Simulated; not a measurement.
Computed with an electronic-structure code on PBE0-D4/def2-TZVP structures; ΔE is electronic, products minus reactants. CBS: MP2 limit from def2 TZ/QZ plus the TZ coupled-cluster correction, frozen cores. Functionals use def2-TZVPP. One conformer a species, not always the lowest.

`C[SiH2]N[SiH2]F` + `N=C(N)S` → `N=C(S)N[SiH2]F` + `C[SiH2]N`  (ligand exchange at the Si–N bond)

`C[SiH2]N[SiH2]F`:

```xyz
13

C    -0.386    0.717    1.978
Si    0.253   -0.622    0.851
N     0.734   -0.022   -0.708
Si   -0.080   -0.184   -2.195
F    -1.198    0.945   -2.412
H    -0.682    0.298    2.944
H    -1.255    1.212    1.538
H     0.380    1.475    2.164
H     1.416   -1.290    1.500
H    -0.806   -1.629    0.582
H     1.533    0.597   -0.715
H     0.885   -0.018   -3.306
H    -0.793   -1.479   -2.221
```

`N=C(N)S`:

Z-matrix (Å, degrees):
```
C
N 1 1.371
S 1 1.786 2 114.7
N 1 1.265 2 121.8 3 179.8
H 2 1.006 1 116.8 3 35.4
H 2 1.009 1 112.9 3 171.8
H 3 1.343 1 96.8 2 28.6
H 4 1.014 1 112.3 2 -172.1
```

`N=C(S)N[SiH2]F`:

Z-matrix (Å, degrees):
```
Si
N 1 1.733
F 1 1.593 2 112.5
H 1 1.481 2 104.0 3 115.4
H 1 1.471 2 111.2 3 -122.3
C 2 1.374 1 120.7 3 72.2
H 2 1.007 1 121.6 3 -99.7
S 6 1.784 2 112.1 1 172.4
N 6 1.265 2 119.3 1 -5.9
H 8 1.340 6 95.6 2 165.8
H 9 1.011 6 114.2 2 174.1
```

`C[SiH2]N`:

```xyz
10

C    -0.754    0.965   -0.678
Si    0.644   -0.177   -0.182
N     0.358   -1.188    1.181
H    -0.470    1.561   -1.550
H    -1.007    1.653    0.132
H    -1.653    0.399   -0.934
H     1.838    0.653    0.138
H     0.947   -1.075   -1.330
H     0.351   -0.806    2.112
H    -0.253   -1.985    1.111
```

**Question.** Is it downhill or uphill in electronic energy at CCSD(T)/CBS, and by how much? (Estimate.)

**Answer.** The calculation gave: Uphill: ΔE = +3.4 kcal/mol.

**Question.** What do these levels give: ωB97M-V, HF/def2-TZVPP, SCS-MP2/def2-QZVPP, HF/CBS(def2), MP2/CBS(def2), CCSD/CBS(def2)? (An estimate is asked.)

**Answer.** The calculation gave: ωB97M-V 3.7, HF/def2-TZVPP 4.0, SCS-MP2/def2-QZVPP 3.2, HF/CBS(def2) 3.9, MP2/CBS(def2) 3.1, CCSD/CBS(def2) 3.5 kcal/mol.

Largest T1 diagnostic among the species: 0.014.

Wall times of runs on species here (8 to 13 atoms): PBE0-D4/def2-TZVPP single point (4 runs), 0.85 to 3.3 s each; B97M-V/def2-TZVPP single point (3 runs), 2 to 10 s each; wB97M-V/def2-TZVPP single point (4 runs), 2.4 to 12 s each; PBE0-D4/def2-TZVP relaxation (4 runs), 8 to 41 s each; CCSD(T)/def2-TZVPP single point (4 runs), 8.5 s to 4.3 min each; PBE0-D4/def2-TZVP vibrational analysis (3 runs), 29 s to 1.8 min each. They ran on 2 to 4 threads of various Arm Neoverse and Intel Xeon processors (where recorded). Some hosts were shared, and the program was a development build.
